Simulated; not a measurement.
Consider the substitution at a C–C bond: `C[CH](C)[In]([OH])[SH]` + `NC(O)(F)F` → `CNC(O)(F)F` + `C[CH2][In]([OH])[SH]`.

Calculated with an electronic-structure code (gas phase, PBE0-D4/def2-TZVP geometries, no zero-point term in ΔE). CCSD(T)/CBS adds triple-zeta CCSD(T) − MP2 to the extrapolated MP2 energy (def2 sets, frozen cores). DFT in def2-TZVPP. B3LYP here is the variant with VWN-RPA as its local correlation; programs differ in this. def2 core potentials past Kr. For In outer-core shells are correlated without core-valence functions, which leaves a few kJ/mol of doubt a bond. Each species was taken in one conformer, which may not be the lowest.

| level | ΔE (kJ/mol) |
| --- | --- |
| B3LYP-D4 | 19.7 |
| MP2/def2-TZVPP | 25.8 |
| CCSD(T)/def2-TZVPP | 22.2 |
| SCS-MP2/def2-QZVPP | 23.4 |

**Question.** What does CCSD(T)/CBS give? (Estimate.)

**Answer.** The program gave: +24.1 kJ/mol. The listed levels differ from it by -4.4, 1.7, -1.9, -0.7 kJ/mol.

Largest T1 diagnostic among the species: 0.014.

In def2-TZVPP, CCSD(T) changes the Hartree–Fock value by +9.7 kJ/mol (the triples alone add +1.3 kJ/mol) and MP2 changes it by +13.3 kJ/mol. The D4 term adds +3.1 kJ/mol with B3LYP and +1.8 kJ/mol with PBE0; it sums over pairs of atoms, weighted by their polarisabilities, and B3LYP, whose exchange is more repulsive, gets the larger term.

CCSD(T)/CBS has its own doubt, a few kJ/mol and more with outer-core shells, so smaller differences from it don't rank the levels.

Wall times of runs on species here (8 to 15 atoms): PBE0-D4/def2-TZVPP single point (4 runs), 3 to 13 s each on 2 to 4 threads, plus one NVIDIA H100 GPU for 2 of the runs; PBE0-D4/def2-TZVP vibrational analysis (2 runs), 1.8 to 2.6 min each on 2 to 4 threads. They ran on AMD EPYC 7R13 or Arm Neoverse V1 (where recorded). Some hosts and some GPUs were shared, and the program was a development build.
